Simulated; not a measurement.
Program: an electronic-structure code.

The input (input.yaml):

```yaml
crystal:
  periodic: [false, false, false]
  atoms:
    - { symbol: Al, position_ang: [0.14086, -0.317832, 0.202951] }
    - { symbol: F, position_ang: [-0.856797, 0.652519, 1.132169] }
    - { symbol: H, position_ang: [1.459885, 0.286724, -0.439922] }
    - { symbol: H, position_ang: [-0.795744, -1.21556, -0.993999] }
    - { symbol: O, position_ang: [0.316313, -1.996484, 1.01268] }
    - { symbol: Al, position_ang: [-0.842286, -2.826673, -0.250265] }
    - { symbol: H, position_ang: [-0.06521, -3.818489, -1.227603] }
    - { symbol: H, position_ang: [-2.278519, -3.069419, 0.407555] }
    - { symbol: H, position_ang: [0.159199, -2.101285, 1.970736] }
magnetization:
  spin_polarized: true
  initial_magnetization: 1
basis:
  gaussian: { orbitals: "6-31G*" }
hamiltonian:
  xc: pbe
neb:
  order_check: false
  images: 7
  f_tol: 0.5
  max_iterations: 8
  final_atoms:
    - { symbol: Al, position_ang: [-0.14006404, 0.03935783, 0.16012919] }
    - { symbol: F, position_ang: [0.25402083, 0.30599669, 1.79892676] }
    - { symbol: H, position_ang: [1.07192566, 0.2062365, -0.8845505] }
    - { symbol: H, position_ang: [-1.66140565, 0.36188432, -0.2570407] }
    - { symbol: O, position_ang: [-0.17453809, -1.92453999, 0.57620617] }
    - { symbol: Al, position_ang: [-0.61770598, -3.46285027, -0.18072388] }
    - { symbol: H, position_ang: [-0.56830525, -4.72296775, 0.78890967] }
    - { symbol: H, position_ang: [-0.98754198, -3.34781269, -1.71688221] }
    - { symbol: H, position_ang: [0.06131548, -1.86180365, 1.5293275] }
  initial_path:
    images:
      - { positions_ang: [[0.14086, -0.317832, 0.202951], [-0.856797, 0.652519, 1.132169], [1.459885, 0.286724, -0.439922], [-0.795744, -1.21556, -0.993999], [0.316313, -1.996484, 1.01268], [-0.842286, -2.826673, -0.250265], [-0.06521, -3.818489, -1.227603], [-2.278519, -3.069419, 0.407555], [0.159199, -2.101285, 1.970736]] }
      - { positions_ang: [[0.09462141, -0.23571793, 0.15814467], [-0.66073916, 0.48568721, 1.36496886], [1.42418471, 0.22993513, -0.51414151], [-0.9426831, -0.91638792, -0.93936811], [0.26003372, -1.98887439, 0.92375547], [-0.79999106, -2.95827006, -0.22662854], [-0.01929566, -4.03517919, -1.00443011], [-2.24254716, -3.11115435, 0.1335024], [0.12411731, -1.87653751, 1.91849888]] }
      - { positions_ang: [[0.04838282, -0.15360387, 0.11333834], [-0.46468132, 0.31885543, 1.59776872], [1.38848442, 0.17314625, -0.58836102], [-1.08962221, -0.61721584, -0.88473722], [0.20375444, -1.98126478, 0.83483093], [-0.75769613, -3.08986712, -0.20299209], [0.02661868, -4.25186937, -0.78125723], [-2.20657533, -3.1528897, -0.1405502], [0.08903561, -1.65179001, 1.86626177]] }
      - { positions_ang: [[0.00214423, -0.0714898, 0.068532], [-0.26862348, 0.15202364, 1.83056857], [1.35278414, 0.11635738, -0.66258053], [-1.23656131, -0.31804375, -0.83010633], [0.14747516, -1.97365517, 0.7459064], [-0.71540119, -3.22146418, -0.17935563], [0.07253302, -4.46855956, -0.55808434], [-2.17060349, -3.19462505, -0.4146028], [0.05395392, -1.42704252, 1.81402465]] }
      - { positions_ang: [[-0.04409436, 0.01062426, 0.02372567], [-0.07256563, -0.01480815, 2.06336843], [1.31708385, 0.05956851, -0.73680003], [-1.38350041, -0.01887167, -0.77547543], [0.09119588, -1.96604555, 0.65698187], [-0.67310625, -3.35306124, -0.15571918], [0.11844736, -4.68524974, -0.33491145], [-2.13463166, -3.2363604, -0.6886554], [0.01887222, -1.20229502, 1.76178753]] }
      - { positions_ang: [[-0.06808678, 0.01780765, 0.05782655], [0.00908098, 0.06539306, 1.99725801], [1.2557943, 0.0962355, -0.77373765], [-1.45297672, 0.07631733, -0.64586675], [0.02476239, -1.95566916, 0.63678794], [-0.65925618, -3.38050849, -0.16197035], [-0.05324079, -4.69467924, -0.05395617], [-1.84785924, -3.26422347, -0.9457121], [0.02948304, -1.36717218, 1.70367252]] }
      - { positions_ang: [[-0.0920792, 0.02499105, 0.09192743], [0.0907276, 0.14559427, 1.9311476], [1.19450476, 0.1329025, -0.81067527], [-1.52245303, 0.17150633, -0.51625807], [-0.0416711, -1.94529277, 0.61659402], [-0.64540611, -3.40795575, -0.16822153], [-0.22492894, -4.70410874, 0.22699911], [-1.56108682, -3.29208654, -1.20276881], [0.04009385, -1.53204933, 1.64555751]] }
      - { positions_ang: [[-0.11607162, 0.03217444, 0.12602831], [0.17237421, 0.22579548, 1.86503718], [1.13321521, 0.1695695, -0.84761288], [-1.59192934, 0.26669533, -0.38664938], [-0.10810459, -1.93491638, 0.5964001], [-0.63155604, -3.43540301, -0.17447271], [-0.39661709, -4.71353825, 0.50795439], [-1.2743144, -3.31994962, -1.45982551], [0.05070467, -1.69692649, 1.58744251]] }
      - { positions_ang: [[-0.14006404, 0.03935783, 0.16012919], [0.25402083, 0.30599669, 1.79892676], [1.07192566, 0.2062365, -0.8845505], [-1.66140565, 0.36188432, -0.2570407], [-0.17453809, -1.92453999, 0.57620617], [-0.61770598, -3.46285027, -0.18072388], [-0.56830525, -4.72296775, 0.78890967], [-0.98754198, -3.34781269, -1.71688221], [0.06131548, -1.86180365, 1.5293275]] }
```

Launched with:

```bash
$ dft run input.yaml --threads 1 --pin off --max-ram 2048MiB --backend cpu --events-out ev --progress --plain --runs-dir out
```

Problem. What does the program answer?

Solution. The program refused the input.

```
Error: a molecule whose nuclei and cores have a total charge of 48 cannot have a net charge of 0 together with 1 unpaired electrons
```

The PBE/6-31G* path search behind this (9 atoms in its input) lasted 0.03 s of wall time on one thread of Arm Neoverse V1. The host was shared, and the program was a development build.
